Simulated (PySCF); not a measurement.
Input for PySCF:
```python
from pyscf import gto, scf, dft, tdscf

mol = gto.M(
    atom='''
C     1.43882373   -0.28161146    0.81173819
Se    0.01207980    0.13138044   -0.45568920
C    -1.48063755   -0.17315764    0.76561512
H     1.32781827   -1.30795899    1.15365831
H     2.38542201   -0.16235089    0.29267292
H     1.38375150    0.40883506    1.65011250
H    -1.45690999   -1.20451030    1.10966382
H    -2.39893517    0.01538116    0.21708732
H    -1.40097676    0.51228374    1.60611801
''',
    basis='6-31g',
    verbose=3,
)

mf = dft.RKS(mol)
mf.xc = 'lc_wpbe'
mf.kernel()
td = mf.TDA()
td.nstates = 10
td.kernel()
td.analyze()
```

Task: What does this run give for the excitation energies found, nuclear repulsion energy, total energy, number of basis functions, dipole moment, HOMO-LUMO gap?

Result: 
- excitation energies found: 5.33, 6.88, 8.54, 8.87, 9.48, 9.64, 10.02, 10.54, 10.70, 11.08 eV
- nuclear repulsion energy: 186.3437 Eh
- total energy: -2480.5993 Eh
- number of basis functions: 57
- dipole moment: 1.84 D
- HOMO-LUMO gap: 11.79 eV

Task: Roughly what does it cost on one core?

Result: about 60 core-seconds (a rough figure).
